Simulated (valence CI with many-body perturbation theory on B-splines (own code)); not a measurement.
**Which ion has this spectrum?**

A relativistic CI+MBPT calculation for an atom or ion with 5 electrons gives these levels (× 10³ cm⁻¹):

| J | Parity | E | g |
| --- | --- | --- | --- |
| 1/2 | odd | 0.00 | 0.57 |
| 1/2 | even | 3671.6 | 1.93 |
| 3/2 | odd | 45190 | 1.27 |
| 3/2 | even | 47779 | 1.58 |
| 5/2 | even | 48118 | 1.26 |
| 3/2 | even | 49066 | 0.95 |
| 1/2 | even | 49081 | 1.28 |
| 3/2 | odd | 52795 | 1.27 |
| 5/2 | even | 93132 | 1.39 |
| 1/2 | even | 94464 | 1.89 |
| 3/2 | even | 94471 | 1.14 |
| 3/2 | odd | 97349 | 1.41 |
| 5/2 | odd | 97495 | 1.13 |
| 1/2 | odd | 98239 | 0.57 |

The energies are calculated, and their last digits are not significant.

(1) Which is it?
A. Es94+
B. Cf93+
C. Bk92+
D. Am90+

Answers

(1) B. Cf93+, ground level (2s^2 2p1/2) J=1/2.

Run time: the calculation behind this needed 2.3 min (wall time) on one thread of Arm Neoverse V1. The host was shared with other jobs, which can slow a run.
